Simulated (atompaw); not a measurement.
# rhodium (Rh): PAW (atompaw) pseudisation with LDA (PW92), scalar-relativistic reference atom.

```json
{
  "Element": "rhodium (Rh)",
  "Generator": "atompaw 4.2.0.5",
  "Type": "PAW",
  "Functional": "LDA (PW92)",
  "Relativity": "scalar-relativistic",
  "Frozen core": "[Kr]",
  "Valence charge": "9",
  "Reference configuration": "4d8 5s1 5p0",
  "Partial waves": "5s (bound): rc 3.00 bohr; 5s channel at 2.4 Ry: rc 3.00 bohr; 5p (bound, empty): rc 3.00 bohr; 5p channel at 0.35 Ry: rc 3.00 bohr; 4d (bound): rc 1.50 bohr; 4d channel at 2.3 Ry: rc 1.50 bohr",
  "Local potential": "bessel scheme, radius 2.50 bohr",
  "Core correction": "smooth core density matched at 2.25 bohr",
  "Augmentation charge": "sinc compensation charge, radius 2.70 bohr; PAW radius 3.00 bohr; waves and projectors: custom polynom vanderbiltortho"
}
```

All-electron outer shells of the reference configuration (LDA (PW92), scalar-relativistic, ld1.x):

| shell | level (eV) | outermost node (bohr) | outermost maximum (bohr) |
| --- | --- | --- | --- |
| 4s | -82.55 | 0.47 | 0.88 |
| 4p | -50.53 | 0.47 | 0.94 |
| 4d | -6.15 | 0.46 | 1.15 |
| 5s | -4.59 | 1.19 | 2.63 |
| 5p | -0.97 | 1.35 | 3.78 |

Results:

- Cutoffs needed: 45 Ry and 80 Ry (the cutoffs (Ry, on a coarse ladder) from which the occupation-weighted sum of valence levels, in a spherical-Bessel basis at the reference potential, stays within 10 and 1 mRy of its value at 400 Ry)
- Ghost test: no extra level below or beside the all-electron valence levels (s, p, d, f tested) (spherical-Bessel basis up to 400 Ry, 20 bohr box)
- Lowest eigenvalue of the overlap operator: 0.11 (s channel)
- Overlap eigenvalues printed by atompaw (projector basis): 0.0291, 0.789, 1.28, 7.08, 8.6, 1.95e+03
- Share of each valence orbital outside the PAW sphere: 5s 52 %, 5p 83 %, 4d 6 %

Generation and tests took about 5 s on one core of a shared server CPU.
